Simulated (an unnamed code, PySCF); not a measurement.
C₄H₁₃GeNSi (SMILES CN(C)[SiH2]/C=[CH]/[GeH3]), singlet, at a GFN2-xTB geometry. Base run: CASSCF(2,3)/STO-3G in PySCF.

Here is a job for PySCF.
```python
from pyscf import gto, scf, mcscf
import numpy

mol = gto.M(
    atom='''
Si   -1.651570    0.163267   -1.191406
N    -2.924859   -0.159128   -0.073899
C    -3.641771    0.895211    0.596473
C    -2.972503   -1.400233    0.656814
C     0.032508    0.496811   -0.391841
C     1.099227   -0.294357   -0.474980
Ge    2.799819    0.043589    0.402329
H    -1.551360   -1.039792   -2.021381
H    -2.075711    1.356697   -1.926960
H    -3.621944    1.796865   -0.009743
H    -3.210800    1.124550    1.579462
H    -4.683581    0.596060    0.746781
H    -2.477178   -2.181937    0.086728
H    -2.481513   -1.319325    1.635139
H    -4.013771   -1.692171    0.823113
H     0.121220    1.391389    0.219857
H     1.037731   -1.192718   -1.079006
H     2.742973    1.301870    1.208087
H     3.919789    0.178464   -0.581757
H     3.191180   -1.071223    1.323335
''',
    basis='sto-3g',
    charge=0,
    spin=0,
    verbose=4,
)

mf = scf.RHF(mol)
mf.kernel()
mc = mcscf.CASSCF(mf, 3, 2)
mc.fix_spin_(ss=0.0)
mc.kernel()
occ = numpy.linalg.eigvalsh(mc.fcisolver.make_rdm1(mc.ci, mc.ncas, mc.nelecas))[::-1]
ss = mc.fcisolver.spin_square(mc.ci, mc.ncas, mc.nelecas)[0]
print('natural occupations', occ.round(4), ' <S^2>', round(ss, 4))
```

Programs used: unnamed code, PySCF; a row that names a program was run with it.

The base run was repeated with changes; each row names its change, and settings that it needs were set with it.

```json
[
 {"change": "base", "ΔE vs base (mEh)": "0.000", "natural occupations": "1.98 0.02 0.00", "<S^2> of the state": "0.00"},
 {"change": "active space = 8 electrons, 9 orbitals", "ΔE vs base (mEh)": "-89.679", "natural occupations": "1.98 1.98 1.98 1.89 0.11 0.02 0.02 0.02 0.00", "<S^2> of the state": "0.00"},
 {"change": "active space = 6 electrons, 5 orbitals", "ΔE vs base (mEh)": "-46.679", "natural occupations": "2.00 1.98 1.88 0.12 0.02", "<S^2> of the state": "0.00"},
 {"change": "orbitals = fixed (CASCI); correction = SC-NEVPT2", "ΔE vs base (mEh)": "-335.9", "natural occupations": "2.00 0.00 0.00", "<S^2> of the state": "0.00"},
 {"change": "orbitals = fixed (CASCI)", "ΔE vs base (mEh)": "12.719", "natural occupations": "2.00 0.00 0.00", "<S^2> of the state": "0.00"},
 {"change": "start = MP2 natural orbitals", "ΔE vs base (mEh)": "-29.429", "natural occupations": "1.88 0.12 0.00", "<S^2> of the state": "0.00"},
 {"change": "active space = 10 electrons, 8 orbitals", "ΔE vs base (mEh)": "-76.897", "natural occupations": "2.00 2.00 1.98 1.98 1.90 0.11 0.02 0.02", "<S^2> of the state": "0.00"},
 {"change": "solver = newton", "ΔE vs base (mEh)": "…", "natural occupations": "…", "<S^2> of the state": "0.00"},
 {"change": "correction = SC-NEVPT2", "ΔE vs base (mEh)": "…", "natural occupations": "1.98 0.02 0.00", "<S^2> of the state": "0.00"},
 {"change": "fix_spin_ = off", "ΔE vs base (mEh)": "0.000", "natural occupations": "1.98 0.02 0.00", "<S^2> of the state": "0.00"},
 {"change": "code = unnamed; correction = SC-NEVPT2, all electrons", "ΔE vs base (mEh)": "…", "natural occupations": "-", "<S^2> of the state": "-"}
]
```

Question: Fill in the missing entries.

Answer: 
- solver = newton, ΔE vs base (mEh): 1.289
- solver = newton, natural occupations: 1.99 0.01 0.00
- correction = SC-NEVPT2, ΔE vs base (mEh): -344.4
- code = unnamed; correction = SC-NEVPT2, all electrons, ΔE vs base (mEh): -347.1

Active orbitals are taken around the Fermi level unless the row says otherwise; CASSCF can end in different local minima, and two programs can end on different orbitals. State-averaged rows give the lowest state.
